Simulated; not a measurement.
The numbers below are computed, except where a source is named.
The dubnium ion Db2+, configuration [Rn] 5f14 6d2 7s1. Level of theory: scalar-relativistic Kohn-Sham, PBE, spin-unpolarised, spherical densities, finite nucleus; Fermi nuclear charge, rms radius 5.96 fm (estimated from 0.836 A^(1/3) + 0.57 fm); hard spherical wall at 8 bohr (a radial shooting solver on a logarithmic mesh with Libxc functionals).

Local quantities along the radius. ELF = 1/(1 + alpha^2) is the electron localisation function; alpha = (tau - tau_W)/tau_unif compares the Pauli kinetic energy density with that of the uniform gas; 4 pi r^2 rho is in e/bohr; s = |grad rho|/(2 (3 pi^2)^(1/3) rho^(4/3)) is the reduced gradient; -r V(r) is the screened charge that the Kohn-Sham potential presents (atomic units). tau is taken from the large components.

r (bohr)    ELF    alpha  4 pi r^2 rho       s  -r V(r)
0.001206  1.000  0.02173         56.12  0.8856    104.1
0.001634  0.999  0.02826         75.88  0.7981    103.7
0.002233  0.998  0.03934         99.76  0.7395    103.2
0.00305   0.997  0.05929         125.0  0.7105    102.5
0.004134  0.991  0.09742         146.4  0.7097    101.7
0.005647  0.968   0.1828         158.9  0.7344    100.5
0.007654  0.874   0.3793         157.2  0.7694    99.12
0.01046   0.593   0.8285         144.4  0.7570    97.22
0.01428   0.347    1.371         136.8  0.5800    94.78
0.01936   0.417    1.181         154.9  0.3379    91.82
0.02645   0.676   0.6929         196.0  0.2939    88.07
0.03584   0.743   0.5887         214.9  0.3997    83.56
0.04897   0.503   0.9942         186.3  0.4752    78.00
0.0669    0.367    1.312         173.3  0.2679    71.45
0.09067   0.646   0.7401         208.4  0.2245    64.25
0.1239    0.609   0.8010         187.1  0.4070    56.02
0.1679    0.329    1.427         140.2  0.2804    47.43
0.2293    0.654   0.7275         161.4  0.2032    38.63
0.3133    0.601   0.8147         117.0  0.4786    30.21
0.4246    0.296    1.543         62.64  0.3572    22.80
0.5801    0.633   0.7614         61.16  0.2669    16.23
0.7862    0.538   0.9274         42.66  0.4461    10.89
1.074     0.472    1.057         23.15  0.5170    7.098
1.467     0.493    1.013         11.14  0.7146    4.811
1.989     0.293    1.552         4.126   1.031    3.557
2.717     0.183    2.111         1.382   1.339    2.928
3.682     0.149    2.386        0.3917   2.358    2.587
5.03      0.028    5.847       0.04943   6.261    2.414
6.872     0.000    49.67      0.001386   32.88    2.161

On this mesh the ELF has minima near r = 0.017, 0.067, 0.17, 0.42 bohr, which separate the shells, and maxima near 0.036 (0.74), 0.11 (0.70), 0.27 (0.71), 0.58 (0.63), 1.3 (0.50).

Self-consistent cycle (total energy in hartree, residual of the potential): 1: -39424.75838, 3e+01; 2: -39446.71412, 1e+01; 3: -39448.34308, 2e+00; 4: -39447.24626, 7e-01; 5: -39447.34419, 1e-01; 6: -39447.35624, 3e-02; 7: -39447.35793, 1e-02; 8: -39447.35793, 1e-03; 9: -39447.35794, 1e-04; 10: -39447.35794, 4e-05; 11: -39447.35794, 5e-06; 12: -39447.35794, 1e-07; 13: -39447.35794, 1e-07; 14: -39447.35794, 9e-09.

Run time: the calculation behind this took 0.25 s on one thread (processor not recorded).
